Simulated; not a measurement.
All-electron atom: No XXV in [Xe] 4f14 5d10.

Calculated with a radial shooting solver on a logarithmic mesh with Libxc functionals: non-relativistic Kohn-Sham, PBE, spin-polarised, spherical densities, point nucleus; relativity is left out, which matters for an element this heavy.

Energy parts (eV):
total: -886872.74
kinetic: 886739.47
electron-nucleus: -2057080.98
Hartree: 296846.45
exchange-correlation: -13377.68

Orbitals (lengths in bohr, moments of r in powers of bohr):
\begin{tabular}{lrrr}
orbital & occ. & eigenvalue (eV) & <1/r> \\ \hline
1s & 2 & -125060.6 & 101.4 \\
2s & 2 & -22637.85 & 24.16 \\
2p & 6 & -21996.01 & 24.21 \\
3s & 2 & -6337.978 & 9.609 \\
3p & 6 & -6017.463 & 9.580 \\
3d & 10 & -5418.600 & 9.542 \\
4s & 2 & -2105.657 & 4.460 \\
4p & 6 & -1952.076 & 4.392 \\
4d & 10 & -1664.545 & 4.260 \\
4f & 14 & -1263.431 & 4.067 \\
5s & 2 & -882.3206 & 2.236 \\
5p & 6 & -815.8656 & 2.167 \\
5d & 10 & -695.3234 & 2.027 \\
\end{tabular}

The highest occupied level is 5d at -695.32 eV. The density falls to 0.001 e/bohr^3 at r = 1.60 bohr. Summed over all electrons, <r^2> = 12.05 bohr^2, which gives a Langevin (diamagnetic) susceptibility term of -9.55 x 10^-6 cm^3/mol.

Run time: the run behind this took 0.19 s of wall time on one thread (processor not recorded).
